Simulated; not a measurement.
Born–Oppenheimer molecular dynamics of C₂H₆FNOSi (12 atoms, charge 0, multiplicity 1). It goes on from the last frame of an earlier run, with new velocities.

Theory: UKS PBE/STO-3G.

```
ensemble             : NVT, Langevin thermostat
time step            : 0.5 fs
steps asked          : 110
set temperature      : 700 K
friction             : 0.001 /fs
temperature schedule : 27 steps to 700 K, then 82 steps to 1400 K
seed                 : 32464
```

First frame:

```xyz
12
Properties=species:S:1:pos:R:3
C -0.957 -0.555 -0.490
C -0.069 0.015 0.619
N 0.822 -0.893 1.313
O -0.036 1.347 0.823
Si 0.875 1.999 -0.821
F -0.311 1.573 -1.967
H -2.020 -0.526 -0.172
H -0.573 -1.555 -0.771
H -0.877 0.158 -1.373
H 0.409 -1.844 1.415
H 1.285 -0.498 2.152
H 1.768 0.758 -1.071
```

Q: What does the run give?

A: All steps were run.

```yaml
steps_done: 110
time_covered: 55 fs
mean_temperature_over_the_second_half: 483 K
spread_of_the_potential_energy_over_the_second_half: 5.2 meV per atom
mean_potential_energy_of_the_second_half_above_the_start: 25.3 meV per atom
```

The schedule's set-point averaged 1174 K over the second half and the system 483 K, so it lags behind the ramp. A run of 0.055 ps of so small a system gives no equilibrium averages. Limits of this set-up: minimal basis.

Q: What happens to the structure?

A: The same pairs are bonded in the first frame and the last. Pairs count as bonded within 1.25 times the sum of covalent radii (0.12 Å more for H–H). Another seed would give other details.

Q: How do temperature and energy run in time?

A: 
| time (fs) | T (K) | potential energy less start (eV) |
| --- | --- | --- |
| 0.0 | 642 | 0.000 |
| 1.5 | 575 | 0.121 |
| 3.0 | 472 | 0.295 |
| 4.5 | 475 | 0.301 |
| 6.0 | 413 | 0.401 |
| 7.5 | 323 | 0.534 |
| 9.0 | 387 | 0.409 |
| 10.5 | 447 | 0.315 |
| 12.0 | 377 | 0.445 |
| 13.5 | 387 | 0.422 |
| 15.0 | 441 | 0.354 |
| 16.5 | 356 | 0.510 |
| 18.0 | 314 | 0.546 |
| 19.5 | 381 | 0.433 |
| 21.0 | 346 | 0.479 |
| 22.5 | 332 | 0.492 |
| 24.0 | 418 | 0.362 |
| 25.5 | 366 | 0.413 |
| 27.0 | 325 | 0.501 |
| 28.5 | 392 | 0.390 |
| 30.0 | 420 | 0.345 |
| 31.5 | 409 | 0.375 |
| 33.0 | 444 | 0.300 |
| 34.5 | 513 | 0.242 |
| 36.0 | 480 | 0.333 |
| 37.5 | 461 | 0.344 |
| 39.0 | 465 | 0.302 |
| 40.5 | 463 | 0.298 |
| 42.0 | 449 | 0.344 |
| 43.5 | 457 | 0.357 |
| 45.0 | 488 | 0.327 |
| 46.5 | 548 | 0.237 |
| 48.0 | 581 | 0.222 |
| 49.5 | 541 | 0.252 |
| 51.0 | 593 | 0.186 |
| 52.5 | 561 | 0.214 |
| 54.0 | 500 | 0.313 |

The run took 8.5 min on 1 CPU thread of a shared host.
